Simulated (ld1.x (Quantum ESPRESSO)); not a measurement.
## Transferability test, TM potential for Pu

plutonium, norm-conserving Troullier–Martins (Kleinman–Bylander form), made with ld1.x (Quantum ESPRESSO) 7.5 (LDA (PZ), scalar-relativistic). Core [Xe] 4f14 5d10, reference 5f6 6s2 6p6 6d0 7s1.5 7p0.5. Waves: 6s (bound): rc 1.75 bohr; 6p (bound): rc 2.00 bohr; 6d (bound, empty): rc 3.60 bohr; 5f (bound): rc 1.25 bohr. Local part: all-electron potential smoothed inside 2.24 bohr (lloc = -1). Core correction: a·sin(br)/r model core, default radius (core density twice the valence density).

Occupied shells without a wave of their own: 7p, 7s. They enter only through the test configuration that unscreens the potential, and ld1.x also counts them in the model core charge.

Energies are relative to the spin-unpolarised reference configuration 5f6 6s2 6p6 6d0 7s1.5 7p0.5; without spin polarisation the order of configurations can differ from experiment. Spin-polarised rows fill each open shell by Hund’s rule, majority spin first.

ld1.x takes every shell without a wave as core, so the model core holds the 7p, 7s electrons as well and exchange and correlation see them twice. This cancels in the reference configuration, but the file is broken for other ones, and its errors say nothing about a proper core correction.

```tsv
valence configuration	charge	ΔE all-electron (eV)	error AE − PS (meV)
5f6 6s2 6p6 6d0 7s2 7p0	0	-1.530	-98
5f6 6s2 6p6 6d0 7s1 7p0	+1	5.046	-15
5f6 6s2 6p6 6d0 7s0 7p0	+2	17.029	-117
5f6 6s2 6p6 6d1 7s1 7p0	0	1.059	+69
5f5 6s2 6p6 6d0 7s2 7p0	+1	5.804	-236
5f6 6s2 6p6 6d0 7s1.5 7p0	+0.5	1.109	-44
5f6 6s2 6p6 6d0 7s1 7p1	0	1.597	+88
5f6 6s2 6p6 6d0 7s1.5 7p0.5 (spin-polarised)	0	-4.289	+302
5f6 6s2 6p6 6d0 7s2 7p0 (spin-polarised)	0	-5.581	+245
```

The calculation behind this took 4.1 s of wall time on one thread (processor not recorded).
